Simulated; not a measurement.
Isolated molecules relaxed with PBE0-D4/def2-TZVP; ΔE leaves out vibrations. CCSD(T)/CBS is the MP2 limit (def2-TZVPP, def2-QZVPP) plus CCSD(T) − MP2 in def2-TZVPP, frozen cores. Functionals use def2-TZVPP. B3LYP here is the variant with VWN-RPA as its local correlation; programs differ in this. HSE06 is defined as in plane-wave codes. For Se outer-core shells are correlated without core-valence functions, which leaves a few kJ/mol of doubt a bond. Scalar relativity is left out up to krypton. One conformer a species, not always the lowest.

Consider the formal exchange of groups at the Se–Si bond: `O[SiH2][SeH]` + `CC(F)F` → `CC(F)(F)[SeH]` + silanol.

`O[SiH2][SeH]`:

Cartesian coordinates in Å:
```
O -0.680 1.423 -0.416
Si -0.537 -0.103 0.170
Se 1.071 -1.333 -0.883
H 0.125 1.924 -0.556
H -0.199 -0.111 1.615
H -1.840 -0.747 -0.093
H 2.061 -1.053 0.164
```

`CC(F)F`:

Z-matrix (Å, degrees):
```
C
C 1 1.497
H 1 1.091 2 109.4
H 1 1.091 2 109.9 3 -120.0
H 1 1.090 2 109.9 3 120.0
F 2 1.361 1 110.3 3 58.9
F 2 1.361 1 110.3 3 -59.0
H 2 1.095 1 114.0 3 180.0
```

`CC(F)(F)[SeH]`:

Cartesian coordinates in Å:
```
C 0.484 -0.854 0.053
C -0.631 0.149 0.092
F -1.496 -0.151 1.091
F -1.335 0.095 -1.062
Se -0.067 2.010 0.446
H 1.175 -0.615 -0.755
H 0.055 -1.844 -0.122
H 1.022 -0.847 0.999
H 0.794 2.057 -0.742
```

`O[SiH3]`:

```xyz
6

O     0.633    0.148   -1.104
Si   -0.104   -0.192    0.329
H     0.428    0.983   -1.526
H     0.233    0.815    1.373
H     0.396   -1.525    0.737
H    -1.586   -0.228    0.190
```

| level | ΔE (kJ/mol) | difference from CCSD(T)/CBS |
| --- | --- | --- |
| LDA (SPW92) | 118.7 | -6.8 |
| revPBE-D4 | 117.8 | -7.7 |
| BLYP-D4 | 115.2 | -10.3 |
| r2SCAN-D4 | 123.3 | -2.2 |
| B97M-V | 120.7 | -4.8 |
| PBE0-D4 | 128.2 | 2.7 |
| B3LYP-D4 | 122.0 | -3.5 |
| r2SCANh-D4 | 125.9 | 0.4 |
| r2SCAN0-D4 | 129.5 | 4.0 |
| HSE06-D4 | 128.4 | 2.9 |
| BHLYP-D4 | 129.6 | 4.1 |
| CAM-B3LYP-D4 | 122.2 | -3.3 |
| ωB97X-V | 121.7 | -3.8 |
| ωB97M-V | 122.8 | -2.7 |
| B2PLYP | 124.7 | -0.8 |
| PBE-QIDH | 130.7 | 5.2 |
| PBE | 123.0 | -2.5 |
| revPBE | 124.4 | -1.1 |
| BLYP | 119.1 | -6.4 |
| r2SCAN | 123.7 | -1.8 |
| r2SCANh | 126.3 | 0.8 |
| r2SCAN0 | 130.0 | 4.5 |
| HSE06 | 129.5 | 4.0 |
| BHLYP | 130.3 | 4.8 |
| CAM-B3LYP | 123.4 | -2.1 |
| LC-ωPBE | 128.3 | 2.8 |
| RPA@PBE/def2-TZVPP | 113.1 | -12.4 |
| HF/def2-SVP | 137.7 | 12.2 |
| MP2/def2-SVP | 122.8 | -2.7 |
| CCSD/def2-SVP | 122.3 | -3.2 |
| HF/def2-TZVPP | 136.1 | 10.6 |
| MP2/def2-TZVPP | 124.6 | -0.9 |
| SCS-MP2/def2-TZVPP | 121.9 | -3.6 |
| CCSD/def2-TZVPP | 124.4 | -1.1 |
| CCSD(T)/def2-TZVPP | 121.5 | -4.0 |
| HF/def2-QZVPP | 135.9 | 10.4 |
| MP2/def2-QZVPP | 126.8 | 1.3 |
| SCS-MP2/def2-QZVPP | 124.2 | -1.3 |
| HF/CBS(def2) | 135.9 | 10.4 |
| MP2/CBS(def2) | 128.5 | 3.0 |
| CCSD(T)/CBS | 125.5 | 0 |

Largest T1 diagnostic among the species: 0.011.

From PBE to PBE0 (25 % exact exchange), in def2-TZVPP and without D4, ΔE moves by +6.5 kJ/mol. Leaving LDA and LC-ωPBE aside and taking each functional with its dispersion term where it has one, the values spread over 15.4 kJ/mol, from BLYP-D4 to PBE-QIDH. LDA lies −4.3 kJ/mol from PBE without D4. In def2-TZVPP, CCSD(T) changes the Hartree–Fock value by −14.5 kJ/mol (the triples alone add −2.8 kJ/mol) and MP2 changes it by −11.5 kJ/mol.

CCSD(T)/CBS has its own doubt, a few kJ/mol and more with outer-core shells, so smaller differences from it don't rank the levels.

Wall times of runs on species here (6 to 9 atoms): BLYP-D4/def2-TZVPP single point (4 runs), 0.9 to 2 s each; BHLYP-D4/def2-TZVPP single point (4 runs), 1 to 3 s each; CCSD(T)/def2-SVP single point (4 runs), 0.4 to 4.5 s each; r2SCAN0-D4/def2-TZVPP single point (4 runs), 1.9 to 5.5 s each; wB97M-V/def2-TZVPP single point (4 runs), 3.9 to 11 s each; PBE0-D4/def2-TZVP vibrational analysis (4 runs), 22 to 97 s each. They ran on 2 to 4 threads of Arm Neoverse V1 or Intel Xeon Platinum 8581C (where recorded). Some hosts were shared with other jobs. The program was a development build.
